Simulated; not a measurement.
Ideal-gas functions of C₂H₂BrNO, SMILES `BrC1=NCO1` at 400 K and 1 bar, from a frequency run at PBE0-D4/def2-TZVP.

Molar mass 135.95 g/mol, point group Cs (symmetry number 1), electronic degeneracy 1, moments of inertia 34.495, 274.882, 306.036 u Å². Harmonic wavenumbers (cm⁻¹, unscaled): 240, 306, 411, 648, 880, 1008, 1025, 1058, 1108, 1190, 1328, 1490, 1653, 3100, 3179.

Use S(trans) = R[1.5 ln M + 2.5 ln T − 1.1517]; rotational temperatures θ = 24.2544 K / I; S(rot) = R[ln(√π/σ · √(T³/θAθBθC)) + 1.5]; for each mode x = 1.438777 ν̃/T, S = R[x/(eˣ − 1) − ln(1 − e⁻ˣ)] and H = RT x/(eˣ − 1); 1 cm⁻¹ = 0.0119627 kJ/mol; R = 8.31446 J/(mol·K).

By hand: the entropy, in J/(mol·K).

Translation 176.2. Rotation: θ = 0.7031, 0.0882, 0.0793 K, giving 114.0. Vibration, mode by mode: 9.79, 7.92, 5.78, 2.94, 1.52, 1.05, 1.00, 0.91, 0.78, 0.62, 0.41, 0.25, 0.15, 0.00, 0.00, in all 33.1. Electronic 0.0. Sum 323.3 J/(mol·K).

By hand: H − E and G − E in kJ/mol, counted from the electronic energy.

Zero-point energy ½ × 18624 × 0.0119627 = 111.4; thermal vibration 8.3; translation, rotation and pV give 4 RT = 13.3. H − E = 133.0 kJ/mol, and G − E = 133.0 − 400 × 323.3/1000 = 3.7 kJ/mol.

Vibration gives 10 % of the entropy.

Wall times of runs on this molecule (7 atoms): PBE0-D4/def2-TZVP relaxation, 22 s; PBE0-D4/def2-TZVP vibrational analysis, 1.8 min. They ran on 4 threads of Intel Xeon Platinum 8375C. The hosts were shared, and the program was a development build.
